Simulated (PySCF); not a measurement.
HLiO, charge +1, doublet, at a GFN2-xTB geometry (such geometries of metal compounds can be far from the true shape) (a state made from the parent by changing its charge; the spin is typed, not shown lowest).

The PySCF input:
```python
from pyscf import gto, scf, dft

mol = gto.Mole()
mol.atom = '''
    Li   -0.000000   -0.000000   -1.424943
    O     0.000000    0.000000    0.366629
    H     0.000000    0.000000    1.341793
'''
mol.basis = 'def2-svp'
mol.charge = 1
mol.spin = 1
mol.verbose = 4
mol.build()

mf = dft.UKS(mol)
mf.xc = 'pbe'
mf.kernel()
```

What does this run give for the HOMO energy, <S^2>, Mulliken (on the basis functions themselves) charges in atom order, total energy?


The HOMO energy comes out as -14.22 eV and the <S^2> is 0.752. The Mulliken (on the basis functions themselves) charges in atom order comes out as Li1 0.87, O2 -0.14, H3 0.27. The total energy is -82.880245 Ha.

These values belong to the state on which the SCF converged, which isn't shown to be the lowest.
